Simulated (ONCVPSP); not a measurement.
**How hard is this Ga (Z = 31) ONCV potential?**

ONCVPSP 4.0.1 input, shortened (lines: element, Z, core and valence counts, functional; n l f; lmax; l rc ep ncon nbas qcut; lloc lpopt rc5 dvloc0; l nproj debl; icmod fcfact rcfact), revPBE, scalar-relativistic:

```
  Ga 31.00    6    2  -102130      upf
    1    0    2.00
    2    0    2.00
    2    1    6.00
    3    0    2.00
    3    1    6.00
    3    2   10.00
    4    0    2.00
    4    1    0.75
    1
    0    2.00    0.00    4    7    3.30
    1    1.70    0.00    4    8    5.30
    4    5    1.20    0.00
    0    1    2.30
    1    2    3.80
    3    2.25    1.65
```

Task: For each optimised wave give the share of its norm inside rc, the residual kinetic energy above qcut (Ha) and the cutoffs (Ha) for errors of 10, 1, 0.1 and 0.01 mHa per electron.

Result:

| wave | norm inside rc | residual KE | 10 mHa | 1 mHa | 0.1 mHa | 0.01 mHa |
| --- | --- | --- | --- | --- | --- | --- |
| 4s | 0.413 | 2.9e-03 | 4.0 | 11.1 | 27.2 | 32.6 |
| 4p | 0.098 | 6.7e-05 | 1.4 | 4.8 | 9.3 | 64.1 |
| p projector 2 | 0.117 | 1.7e-02 | 21.0 | 86.7 | 100.6 | 146.6 |

The occupied waves need 11 Ha and 27 Ha for 1 and 0.1 mHa. The cutoffs count occupied waves only; projector 2 of the p channel, the hardest unoccupied one, needs 87 Ha at the loose tolerance. Note: ghosts flagged at negative energy: s at -23.0 eV; no localised positive-energy state flagged. A true bound ghost makes a file unfit for plane-wave use. Its largest configuration-test error is -348 meV.

The ONCVPSP run behind this took 4.3 s (wall time) on one thread (processor not recorded).
